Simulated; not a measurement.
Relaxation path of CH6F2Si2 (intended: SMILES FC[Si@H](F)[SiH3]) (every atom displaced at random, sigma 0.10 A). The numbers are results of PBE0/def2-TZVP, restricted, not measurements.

```xyz
11

F     -1.5568     0.6768     1.4115
C     -1.6249     0.6904     0.1288
Si    -0.3095    -0.6657    -0.6299
F     -0.8493    -2.0789    -0.2367
Si     1.8194    -0.0911     0.4932
H     -1.2756     1.6846    -0.2659
H     -2.5892     0.5171    -0.4593
H     -0.1094    -0.4030    -1.9613
H      2.5970    -1.1841    -0.1033
H      2.2240     1.2733    -0.0613
H      1.6743    -0.4194     1.6843
```
Charge 0, spin multiplicity 1.

Energy above the end point at the optimiser's evaluations (trial steps that it rejected included):

(evaluation, kcal/mol): (1, 44.45); (2, 6.68); (3, 1.08); (4, 0.37); (5, 0.16); (6, 0.08); (7, 0.04); (8, 0.02); (9, 0.01); (10, 0.00); (11, 0.00); (12, 0.00); (13, 0.00); (14, 0.00)

Distances along the way (Å):

```
evaluation  Si5–H11  C2–Si3  Si3–Si5
----------  -------  ------  -------
1              1.24    2.04     2.47
3              1.48    1.89     2.34
6              1.48    1.89     2.35
8              1.49    1.89     2.35
11             1.49    1.89     2.34
14             1.48    1.89     2.35
```

Outcome: the intended bonds are there; minimum (C1).
